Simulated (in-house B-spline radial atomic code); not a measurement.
Ionisation energies along the 26-electron series, configuration 1s2 2s2 2p6 3s2 3p6 3d3/2(4) 3d5/2(4), as differences of self-consistent energies. Dirac energy differences include first-order Breit, QED and recoil terms. NIST's values go from ground level to ground level; the uncertainty of those that are theory runs from under 0.1 % in few-electron ions to several per cent in heavy many-electron ones. Computed with a B-spline radial code for spherical atoms: Dirac-Hartree-Fock, jj configuration that fills j = l - 1/2 first, finite nuclei.

For ions that NIST doesn't list, the configuration is carried over from the isoelectronic series.

A number in brackets counts the electrons of a j subshell.

```
  ion     configuration after  ionisation energy (eV)  IE/(q+1)² (eV)  -ε less Coulomb ΔSCF (eV)  Breit and QED recoil part (eV)  tabulated value (eV)    tabulated kind  computed minus tabulated (eV)
Mt83+  [Ar] 3d3/2(4) 3d5/2(3)                 11880.5          1.6837                     3.2596                         -12.612                 11870  tabulated theory                             11
Ds84+  [Ar] 3d3/2(4) 3d5/2(3)                       ?               ?                          ?                               ?                     ?  tabulated theory                              ?
Rg85+  [Ar] 3d3/2(4) 3d5/2(3)                 12427.0          1.6802                      3.251                         -13.513                     -                 -                              -
Cn86+  [Ar] 3d3/2(4) 3d5/2(3)                 12704.8          1.6785                     3.2465                         -13.978                     -                 -                              -
Fl88+  [Ar] 3d3/2(4) 3d5/2(3)                 13269.8          1.6753                     3.2369                         -14.938                     -                 -                              -
Mc89+  [Ar] 3d3/2(4) 3d5/2(3)                       ?               ?                          ?                               ?                     -                 -                              -
Lv90+  [Ar] 3d3/2(4) 3d5/2(3)                 13847.2          1.6722                     3.2266                         -15.935                     -                 -                              -
Ts91+  [Ar] 3d3/2(4) 3d5/2(3)                 14140.6          1.6707                     3.2211                         -16.449                     -                 -                              -
Og92+  [Ar] 3d3/2(4) 3d5/2(3)                 14437.0          1.6692                     3.2154                         -16.971                     -                 -                              -
```

(1) Fill in the row of Ds84+.

(2) Fill in the row of Mc89+.

Results:

(1) ionisation energy (eV): 12152.2; IE/(q+1)² (eV): 1.682; -ε less Coulomb ΔSCF (eV): 3.2554; Breit and QED recoil part (eV): -13.058; tabulated value (eV): 12140; computed minus tabulated (eV): 12.

(2) ionisation energy (eV): 13557.0; IE/(q+1)² (eV): 1.6737; -ε less Coulomb ΔSCF (eV): 3.2318; Breit and QED recoil part (eV): -15.432.

Timing: 18 timed runs behind this needed 0.23 to 0.38 s of wall time each (median 0.35 s), on one thread (processor not recorded).
